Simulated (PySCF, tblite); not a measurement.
Isomers of C6H9OP, one GFN2-xTB conformer each. Single-point energies are computed at PBE0/pcSseg-1 (PySCF, gas phase, no added dispersion term), electronic only.

```
                SMILES  GFN2-xTB relative energy (kcal/mol)
          CP(C)c1ccco1                                  0.0
C#CC[P@@]1(=O)C[C@H]1C                                 34.3
          COc1ccp(C)c1                                 17.1
```

Conformers: `[CH3:1][P:2]([CH3:3])[c:4]1[cH:5][cH:6][cH:7][o:8]1` with C1–P2–C4–C5 37°; `[CH:1]#[C:2][CH2:3][P@@:4]1(=[O:5])[CH2:6][C@H:7]1[CH3:8]` with C2–C3–P4–O5 71°; `[CH3:1][O:2][c:3]1[cH:4][cH:5][p:6]([CH3:7])[cH:8]1` with C1–O2–C3–C4 179°.

Problem. What does PBE0/pcSseg-1 give for the same structures?

Solution. 
```json
{"SMILES": "CP(C)c1ccco1", "PBE0/pcSseg-1 E (Eh)": "-650.06678", "PBE0/pcSseg-1 (kcal/mol)": "0.0", "GFN2-xTB (kcal/mol)": "0.0", "point group": "C1"}
{"SMILES": "COc1ccp(C)c1", "PBE0/pcSseg-1 E (Eh)": "-650.04842", "PBE0/pcSseg-1 (kcal/mol)": "11.5", "GFN2-xTB (kcal/mol)": "17.1", "point group": "C1"}
{"SMILES": "C#CC[P@@]1(=O)C[C@H]1C", "PBE0/pcSseg-1 E (Eh)": "-649.99287", "PBE0/pcSseg-1 (kcal/mol)": "46.4", "GFN2-xTB (kcal/mol)": "34.3", "point group": "C1"}
```

Both levels put the same isomer lowest; measured from each level's own lowest isomer, the values differ by up to 12.1 kcal/mol (C#CC[P@@]1(=O)C[C@H]1C: 34.3 against 46.4). As drawn, the lowest has an aromatic ring, which the highest lacks; the highest has a three-membered ring, a C≡C bond and a P=O bond, which the lowest lacks.

Problem. Which frontier levels, dipoles and rotational constants go with these structures?

Solution. 
| SMILES | HOMO (eV, PBE0/pcSseg-1) | LUMO (eV) | dipole (D) | A, B, C (MHz) |
| --- | --- | --- | --- | --- |
| CP(C)c1ccco1 | -6.02 | 0.08 | 1.46 | 3551, 1260, 1018 |
| COc1ccp(C)c1 | -6.25 | -0.94 | 1.55 | 3707, 1133, 967.1 |
| C#CC[P@@]1(=O)C[C@H]1C | -7.02 | 0.43 | 4.08 | 2336, 1448, 1092 |

Problem. What happens when harmonic zero-point energies from GFN2-xTB frequencies are added?

Solution. 
```csv
SMILES,ZPE (kcal/mol),electronic (kcal/mol),with ZPE (kcal/mol)
CP(C)c1ccco1,83.4,0.0,0.0
COc1ccp(C)c1,83.2,11.5,11.3
C#CC[P@@]1(=O)C[C@H]1C,82.0,46.4,45.1
```

The zero-point energies span 1.4 kcal/mol. The order is unchanged.

Wall times with 17 atoms in the input, where recorded: PBE0/pcSseg-1 NMR shielding in PySCF (3 runs), 43 s to 2.4 min each. They ran on one thread of Arm Neoverse N1 or Intel Xeon at 2.5 GHz (where recorded). The times give a sense of scale. Some hosts were shared with other jobs, which can slow a run.
